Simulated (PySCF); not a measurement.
Isomers of C5H8P2Si.

All values: PBE0/pcSseg-1 (PySCF) at GFN2-xTB geometries, gas phase, one conformer each.

Task: Rank by the lowest IAO charge on any atom, lowest value first.
A. `Cc1pcc([SiH3])pc1`
B. `CC1=PC([SiH3])=PC=C1`
C. `Cc1cpcpc1[SiH3]`

Result: B (-0.735 e), C (-0.639 e), A (-0.476 e).

All values together:

| SMILES | μ (D) | HOMO (eV) | LUMO (eV) | lowest IAO charge (e) | highest IAO charge (e) | lowest Hirshfeld charge (e) | highest Hirshfeld charge (e) |
| --- | --- | --- | --- | --- | --- | --- | --- |
| Cc1cpcpc1[SiH3] | 1.74 | -7.32 | -2.21 | -0.639 (C) | +0.589 (Si) | -0.176 (C) | +0.293 (Si) |
| Cc1ccpc([SiH3])p1 | 2.28 | -7.12 | -2.03 | -0.735 (C) | +0.612 (Si) | -0.208 (C) | +0.285 (Si) |
| Cc1cpc([SiH3])pc1 | 2.40 | -7.26 | -2.09 | -0.746 (C) | +0.612 (Si) | -0.213 (C) | +0.285 (Si) |
| Cc1pccpc1[SiH3] | 0.46 | -6.99 | -2.39 | -0.481 (C) | +0.587 (Si) | -0.147 (C) | +0.294 (Si) |
| Cc1cpc([SiH3])cp1 | 0.95 | -6.99 | -2.40 | -0.476 (C) | +0.607 (Si) | -0.145 (C) | +0.301 (Si) |

Cost: 5 timed runs behind this (PBE0/pcSseg-1 NMR shielding; inputs of 16 atoms) took 22 to 97 s of wall time each (median 32 s), on one thread of Arm Neoverse V1 (where recorded). Some hosts were shared with other jobs.
